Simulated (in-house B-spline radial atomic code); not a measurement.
Ionising Pa IV (Pa3+) with different functionals

Computed with a B-spline radial code for spherical atoms: four-component Dirac-Coulomb Hamiltonian, Fermi nucleus of rms radius 5.69952 fm, spin-restricted, spherical fractional occupations for the functionals, and exact exchange of hybrids averaged over the configuration. The ionisation energy is the difference of two self-consistent energies, [Rn] 5f2 → [Rn] 5f1, without Breit or QED terms; ε is the level of the shell that loses the electron (mean over j). The electron is taken from both j subshells in proportion to 2j + 1, so the result is a j average, not the step between ground levels.

| method | rung | ΔSCF (eV) | -ε(5f) (eV) |
| --- | --- | --- | --- |
| B3LYP | global hybrid | ? | ? |
| PBE0 | global hybrid | 30.43 | 25.74 |
| HSE06 | range-separated hybrid | 30.39 | 25.29 |
| LC-wPBE | range-separated hybrid | ? | ? |

Problem. What does B3LYP give?

Solution. ΔSCF 30.48 eV, and -ε(5f) = 25.39 eV.

Problem. What does LC-wPBE give?

Solution. ΔSCF 30.41 eV, and -ε(5f) = 28.56 eV.

Problem. Among the functionals, which spreads more, the ΔSCF values or the orbital energies?

Solution. The orbital energies: ΔSCF values span about 0.09 eV and the orbital energies 3.27 eV; here energy differences depend much less on the functional than eigenvalues do.

Problem. How do they compare with the NIST value?

Solution. NIST lists 30.9 eV ± 0.4 (semi-empirical, ground level to ground level). Errors run from -0.51 to -0.42 eV; all lie within about twice that uncertainty, so the table can't rank the methods.

Cost: 4 timed runs behind this took 5.4 to 29 s of wall time each, on one thread (processor not recorded).
